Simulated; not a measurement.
The same molecule with X = F, Cl, Br. PBE0-D4/def2-TZVP geometries, multiplicity 1. Each molecule was computed in one conformer, which needn't be the lowest.

Scalar relativity is left out up to krypton.

```csv
X,molecule,mean X–Al bond length / Å,LUMO energy (ωB97M-V/def2-TZVPP) / eV,HOMO–LUMO gap (B3LYP/def2-TZVPP) / eV,HOMO energy (B3LYP/def2-TZVPP) / eV
F,`[F][AlH][CH2][SiH3]`,1.652,0.53,6.81,-8.09
Cl,`[SiH3][CH2][AlH][Cl]`,2.101,0.31,6.49,-8.00
```

(1) Give the row for X = Br, `[SiH3][CH2][AlH][Br]`. (Best estimate.)

Answers

(1) The calculation gave: 
```tsv
X	molecule	mean X–Al bond length / Å	LUMO energy (ωB97M-V/def2-TZVPP) / eV	HOMO–LUMO gap (B3LYP/def2-TZVPP) / eV	HOMO energy (B3LYP/def2-TZVPP) / eV
Br	`[SiH3][CH2][AlH][Br]`	2.261	0.19	6.22	-7.84
```

From F to Br the mean X–Al bond length rises at each step, by 0.609 Å in all; the LUMO energy (ωB97M-V/def2-TZVPP) falls at each step, by 0.34 eV in all; the HOMO–LUMO gap (B3LYP/def2-TZVPP) falls at each step, by 0.59 eV in all; the HOMO energy (B3LYP/def2-TZVPP) rises at each step, by 0.25 eV in all. Bonds lengthen as the atom grows down the group.

B3LYP here is the variant with VWN-RPA as its local correlation; programs differ in this.

Spin–orbit coupling is left out; it splits and shifts lone-pair levels of the heavy atoms by tenths of an eV.

Positive LUMOs are unbound, so they and the gaps depend on the basis.

Wall-clock times of runs on species here (10 atoms): PBE0-D4/def2-TZVPP single point (3 runs), 3.6 to 8.5 s each on 2 to 4 threads; PBE0-D4/def2-TZVP vibrational analysis (2 runs), 2.7 to 5.2 min each on 2 threads. They ran on Arm Neoverse V1 or Intel Xeon Platinum 8259CL. The hosts were shared, so the times are rough. The program was a development build.
